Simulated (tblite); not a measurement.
Species: 4-fluorobenzenesulfonyl chloride, C6H4ClFO2S.
Cartesian coordinates in Å at the GFN2-xTB level; atoms count from 1:
```xyz
15
C6H4ClFO2S angstrom
O      2.6364   -1.7916   -0.1971
S      2.3142   -0.4826    0.2665
O      2.8015   -0.0394    1.5306
Cl     3.0259    0.8264   -1.1296
C      0.5752   -0.1711    0.1170
C      0.0153    0.8178    0.8975
C     -1.3355    1.0871    0.7625
C     -2.0672    0.3508   -0.1580
F     -3.3751    0.6073   -0.2924
C     -1.4993   -0.6416   -0.9439
C     -0.1479   -0.9033   -0.8006
H      0.6361    1.3498    1.5997
H     -1.8231    1.8493    1.3485
H     -2.1107   -1.1850   -1.6459
H      0.3498   -1.6660   -1.3768
```

Level: GFN2-xTB in tblite, geometry and Hessian alike; calculated harmonic values, unscaled, isolated species. This tight-binding method is rough: wavenumbers can miss measured ones by several per cent, in bad cases by 10 to 20. One conformer, not necessarily the lowest.

Harmonic wavenumbers (cm⁻¹): 28.6, 58.7, 120.3, 154.3, 258.0, 262.4, 319.1, 339.5, 344.7, 374.9, 401.5, 470.2, 485.8, 524.2, 598.2, 623.9, 664.7, 817.2, 829.8, 870.6, 909.6, 920.5, 1001.6, 1089.1, 1097.7, 1142.2, 1151.7, 1224.7, 1236.5, 1294.0, 1330.9, 1404.0, 1453.3, 1572.4, 1601.0, 3113.5, 3114.1, 3121.8, 3122.3.

A = 1947, B = 469.5, C = 462.6 MHz; mass 193.960 u (most abundant isotopes); point group Cs, symmetry number 1.

**Question.** What is the zero-point energy?

**Answer.** ½Σν̃ = 19724 cm⁻¹ = 56.39 kcal/mol.

**Question.** What is S at 298.15 K and 1 bar for an ideal gas of classical rigid rotors and harmonic oscillators?

**Answer.** Translation 41.72, rotation 31.01, vibration 29.74: S = 102.5 cal/(mol K).

**Question.** And Cp and H(298.15 K) − H(0)?

**Answer.** Cp = 38.87 cal/(mol K), of which vibrations give 30.92 (their classical limit is 39 R = 77.5); H(298.15 K) − H(0) = 7.00 kcal/mol without the zero-point energy, 4.63 from vibrations.

**Question.** How do the functions run with temperature in this model?

**Answer.** 
| T (K) | S (cal/(mol K)) | Cp (cal/(mol K)) | H − H(0) (kcal/mol) | G − H(0) (kcal/mol) | ln q(vib) |
| --- | --- | --- | --- | --- | --- |
| 50 | 62.6 | 12.8 | 0.52 | -2.61 | 0.83 |
| 100 | 73.0 | 18.0 | 1.28 | -6.02 | 2.04 |
| 373.15 | 111.9 | 45.3 | 10.17 | -31.59 | 9.10 |
| 500 | 126.4 | 54.0 | 16.49 | -46.72 | 12.36 |
| 750 | 150.6 | 64.8 | 31.49 | -81.46 | 18.37 |
| 1000 | 170.2 | 71.0 | 48.53 | -121.64 | 23.77 |

q(vib) and H(0) count from the zero-point level.

**Question.** Which modes carry the vibrational entropy at 298.15 K?

**Answer.** 28.6 cm⁻¹: 5.92; 58.7 cm⁻¹: 4.50; 120.3 cm⁻¹: 3.10; 154.3 cm⁻¹: 2.62; 258.0 cm⁻¹: 1.68; 262.4 cm⁻¹: 1.65 cal/(mol K); the other 33 give 10.28 together.

**Question.** What must be added to the electronic energy to get the Gibbs energy at 298.15 K and 1 bar?

**Answer.** ZPE + [H(298.15 K) − H(0)] − T·S = 56.39 + 7.00 − 30.55 = 32.84 kcal/mol.

**Question.** Blend soft modes into free rotors: weight 1/[1 + (100 cm⁻¹/ν̃)⁴] for the oscillator and the rest for a rotor with moment μB/(μ + B), μ = h/(8π²ν), B = 10⁻⁴⁴ kg m². What vibrational entropy results?

**Answer.** 26.79 cal/(mol K) in place of 29.74, which changes −T·S at 298.15 K by +0.88 kcal/mol.

Hindered rotation and anharmonicity are outside this model. Other conformers, if any are populated, would add a mixing term that is left out.
